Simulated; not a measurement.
Species: neutral nobelium. Configuration: [Rn] 5f14 7s1 6d1 (not the ground configuration).

Method: Dirac Kohn-Sham, LDA (Slater exchange, Perdew-Wang correlation), spin-unpolarised, spherical densities, point nucleus; open shells fill j = l - 1/2 first; computed with a radial shooting solver on a logarithmic mesh with Libxc functionals.

Energy parts (hartree):
total: -36793.9991
kinetic: 48490.4686
electron-nucleus: -98237.6309
Hartree: 13519.3015
exchange-correlation: -566.1383

Orbitals (lengths in bohr, moments of r in powers of bohr):
[
 {"orbital": "1s1/2", "occ.": "2", "eigenvalue (hartree)": "-5508.391", "<r>": "0.01158"},
 {"orbital": "2s1/2", "occ.": "2", "eigenvalue (hartree)": "-1071.496", "<r>": "0.04773"},
 {"orbital": "2p1/2", "occ.": "2", "eigenvalue (hartree)": "-1035.958", "<r>": "0.03804"},
 {"orbital": "2p3/2", "occ.": "4", "eigenvalue (hartree)": "-797.3437", "<r>": "0.04975"},
 {"orbital": "3s1/2", "occ.": "2", "eigenvalue (hartree)": "-278.8285", "<r>": "0.1252"},
 {"orbital": "3p1/2", "occ.": "2", "eigenvalue (hartree)": "-262.8000", "<r>": "0.1169"},
 {"orbital": "3p3/2", "occ.": "4", "eigenvalue (hartree)": "-206.3410", "<r>": "0.1378"},
 {"orbital": "3d3/2", "occ.": "4", "eigenvalue (hartree)": "-182.2637", "<r>": "0.1180"},
 {"orbital": "3d5/2", "occ.": "6", "eigenvalue (hartree)": "-171.6109", "<r>": "0.1240"},
 {"orbital": "4s1/2", "occ.": "2", "eigenvalue (hartree)": "-74.95487", "<r>": "0.2697"},
 {"orbital": "4p1/2", "occ.": "2", "eigenvalue (hartree)": "-67.55202", "<r>": "0.2666"},
 {"orbital": "4p3/2", "occ.": "4", "eigenvalue (hartree)": "-52.07928", "<r>": "0.3063"},
 {"orbital": "4d3/2", "occ.": "4", "eigenvalue (hartree)": "-40.73136", "<r>": "0.2993"},
 {"orbital": "4d5/2", "occ.": "6", "eigenvalue (hartree)": "-38.02476", "<r>": "0.3105"},
 {"orbital": "4f5/2", "occ.": "6", "eigenvalue (hartree)": "-23.05479", "<r>": "0.2922"},
 {"orbital": "4f7/2", "occ.": "8", "eigenvalue (hartree)": "-22.29381", "<r>": "0.2975"},
 {"orbital": "5s1/2", "occ.": "2", "eigenvalue (hartree)": "-17.32079", "<r>": "0.5450"},
 {"orbital": "5p1/2", "occ.": "2", "eigenvalue (hartree)": "-14.23682", "<r>": "0.5605"},
 {"orbital": "5p3/2", "occ.": "4", "eigenvalue (hartree)": "-10.13530", "<r>": "0.6438"},
 {"orbital": "5d3/2", "occ.": "4", "eigenvalue (hartree)": "-5.71486", "<r>": "0.7005"},
 {"orbital": "5d5/2", "occ.": "6", "eigenvalue (hartree)": "-5.11526", "<r>": "0.7288"},
 {"orbital": "6s1/2", "occ.": "2", "eigenvalue (hartree)": "-2.34455", "<r>": "1.207"},
 {"orbital": "6p1/2", "occ.": "2", "eigenvalue (hartree)": "-1.42820", "<r>": "1.349"},
 {"orbital": "6p3/2", "occ.": "4", "eigenvalue (hartree)": "-0.81994", "<r>": "1.660"},
 {"orbital": "5f5/2", "occ.": "6", "eigenvalue (hartree)": "-0.25857", "<r>": "1.042"},
 {"orbital": "5f7/2", "occ.": "8", "eigenvalue (hartree)": "-0.17278", "<r>": "1.092"},
 {"orbital": "7s1/2", "occ.": "1", "eigenvalue (hartree)": "-0.16548", "<r>": "3.732"},
 {"orbital": "6d3/2", "occ.": "1", "eigenvalue (hartree)": "-0.03023", "<r>": "4.050"},
 {"orbital": "6d5/2", "occ.": "0", "eigenvalue (hartree)": "-0.01782", "<r>": "4.962"}
]

The highest occupied level is 6d3/2 at -0.822 eV. The density falls to 0.001 e/bohr^3 at r = 4.84 bohr. Summed over all electrons, <r^2> = 90.68 bohr^2, which gives a Langevin (diamagnetic) susceptibility term of -71.8 x 10^-6 cm^3/mol.

Timing: the run behind this took 0.29 s on one thread (processor not recorded).
